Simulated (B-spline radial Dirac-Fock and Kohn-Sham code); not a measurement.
**L3 emission of Fr²⁺**

System: Fr²⁺, 1s2 2s2 2p6 3s2 3p6 3d10 4s2 4p6 4d10 4f14 5s2 5p6 5d10 6s2 6p5.

Input of the calculation (task.json; shells as n, l, electrons):

```json
{"items": [{
  "Z": 87,
  "q": 2,
  "cfg": [[1, 0, 2], [2, 0, 2], [2, 1, 6], [3, 0, 2], [3, 1, 6], [3, 2, 10], [4, 0, 2], [4, 1, 6], [4, 2, 10], [4, 3, 14], [5, 0, 2], [5, 1, 6], [5, 2, 10], [6, 0, 2], [6, 1, 5]],
  "A": 223,
  "rrms": 5.6951,
  "do": ["binding", "quiet", "decay"],
  "holes": ["K", "L1", "L2", "L3", "M1", "M2", "M3", "M4", "M5", "N1", "N2", "N3", "N4", "N5", "N6", "N7"]
}]}
```

Run with: `python xray_run.py task.json out`

These are calculated numbers from a B-spline atomic structure program; the model is independent-particle radiative and Coulomb Auger rates from relativistic LDA hole-state orbitals, with Dirac-Fock energies.

```tsv
line	multipole	energy (eV)	width (meV)	share (%)
Lℓ	E1	10370.8	116	4.24
L3-M2	E2	10703.1	1.44	0.0524
L3-M3	E2	11361.8	1.30	0.0474
Lα2	E1	11893.5	214	7.81
Lα1	E1	12028.6	1880	68.6
Lβ6	E1	13868.7	29.5	1.07
Lβ15	E1	14422.1	41.2	1.50
Lβ2	E1	14453.3	375	13.7
L3-N7	E2	14774.1	2.41	0.0879
Lβ7	E1	14788.6	7.07	0.258
L3-O4	E1	14964.5	6.84	0.249
Lβ5	E1	14969.5	62.1	2.26
L3-P1	E1	14998.9	1.34	0.0490
```

The listed lines hold 100.0 % of the radiative rate. The radiative width is 2.74 eV in the length form and 2.78 eV in the velocity form; the two differ because the transition energies are not eigenvalue differences of the potential that gave the orbitals.
